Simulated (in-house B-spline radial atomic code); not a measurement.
Successive ionisation energies of neptunium; each step leads to the configuration of the next row (after the last: [Ar] 3d3/2(4) 3d5/2(2)). Dirac energy differences include first-order Breit, QED and recoil terms. NIST's values go from ground level to ground level; the uncertainty of those that are theory runs from under 0.1 % in few-electron ions to several per cent in heavy many-electron ones. Computed with an all-electron radial atomic-structure program (B-spline basis): Dirac-Hartree-Fock, jj configuration that fills j = l - 1/2 first, finite nuclei.

A number in brackets counts the electrons of a j subshell.

| ion | configuration | ionisation energy (eV) | tabulated value (eV) | computed minus tabulated (eV) | highest orbital | largest mean radius (bohr) |
| --- | --- | --- | --- | --- | --- | --- |
| Np51+ | [Kr] 4d3/2(4) 4d5/2(2) | 2966.2 | 2969 | -3 | 4d5/2 | 0.31479 |
| Np52+ | [Kr] 4d3/2(4) 4d5/2(1) | 3040.5 | 3041 | -1 | 4d5/2 | 0.3135 |
| Np53+ | [Kr] 4d3/2(4) | 3180.6 | 3181 | 0 | 4d3/2 | 0.31223 |
| Np54+ | [Kr] 4d3/2(3) | 3257.5 | 3255 | 2 | 4d3/2 | 0.31084 |
| Np55+ | [Kr] 4d3/2(2) | 3335.0 | 3338 | -3 | 4d3/2 | 0.30947 |
| Np56+ | [Kr] 4d3/2(1) | 3413.1 | 3413 | 0 | 4d3/2 | 0.3081 |
| Np57+ | [Ar] 3d10 4s2 4p6 | 3718.2 | 3718 | 0 | 4p3/2 | 0.30675 |
| Np58+ | [Ar] 3d10 4s2 4p1/2(2) 4p3/2(3) | 3793.9 | 3792 | 2 | 4p3/2 | 0.30534 |
| Np59+ | [Ar] 3d10 4s2 4p1/2(2) 4p3/2(2) | 3870.0 | 3872 | -2 | 4p3/2 | 0.30409 |
| Np60+ | [Ar] 3d10 4s2 4p1/2(2) 4p3/2(1) | 3946.6 | 3947 | 0 | 4p3/2 | 0.30286 |
| Np61+ | [Ar] 3d10 4s2 4p1/2(2) | 4353.3 | 4353 | 0 | 4p1/2 | 0.28286 |
| Np62+ | [Ar] 3d10 4s2 4p1/2(1) | 4440.5 | 4441 | -1 | 4p1/2 | 0.28193 |
| Np63+ | [Ar] 3d10 4s2 | 4658.2 | 4658 | 0 | 4s1/2 | 0.28101 |
| Np64+ | [Ar] 3d10 4s1 | 4744.5 | 4744 | 1 | 4s1/2 | 0.27988 |
| Np65+ | [Ar] 3d10 | 7606.9 | 7610 | -3 | 3d5/2 | 0.14971 |
| Np66+ | [Ar] 3d3/2(4) 3d5/2(5) | 7779.2 | 7770 | 9 | 3d5/2 | 0.14906 |
| Np67+ | [Ar] 3d3/2(4) 3d5/2(4) | 7953.1 | 7950 | 3 | 3d5/2 | 0.14841 |
| Np68+ | [Ar] 3d3/2(4) 3d5/2(3) | 8128.5 | 8130 | -2 | 3d5/2 | 0.14776 |

(1) Where is the largest jump?

## Answers

(1) From Np64+ to Np65+, by a factor of 1.60 (4744.5 to 7606.9 eV); the highest orbital goes from 4s1/2 to 3d5/2.

Run times: 19 timed runs behind this took 0.26 to 0.63 s of wall time each (median 0.49 s), on one thread (processor not recorded).
